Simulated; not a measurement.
Eu II, configuration [Kr] 4d10 4f7 5s2 5p4 6s1 7s2 (not the ground configuration). Calculated with a radial shooting solver on a logarithmic mesh with Libxc functionals: scalar-relativistic Kohn-Sham, PBE, spin-polarised, spherical densities, finite nucleus; open shells are filled with parallel spins first (spin-orbit coupling, left out, can overturn this in heavy ions); Fermi nuclear charge, rms radius 5.1115 fm.

Normalised radial functions P(r) = r R(r), r in bohr:

```
   r/bohr * 4f up, o 6s down (the largest magnitude, 1.03, reaches the edge; | marks zero, & curves that meet)
 0.004005                             *o
 0.006472                             * o
  0.01054                             * o
  0.01704                             *o
  0.02754                             &
  0.04486                           o *
  0.07249                          o  |*
   0.1181                             |o *
   0.1908                             |   o   *
   0.3109                           o |                  *
   0.5024                        o    |                          *
   0.8185                             |     o                  *
    1.323                             |     o         *
    2.155                  o          |     *
    3.482             o               |*
    5.673                        o    *
    9.168                             &
    14.94                             &
```

4f up: eigenvalue -27.422 eV, 0 radial nodes, <r> = 0.895 bohr, 90 % of the charge inside 1.53 bohr. 6s down (empty): eigenvalue -14.289 eV, 5 radial nodes at r = 0.0272, 0.108, 0.280, 0.651, 1.61 bohr, <r> = 3.29 bohr, 90 % of the charge inside 4.74 bohr.

The calculation behind this took 0.3 s of wall time on one thread of Arm Neoverse V2. The host was shared with other jobs.
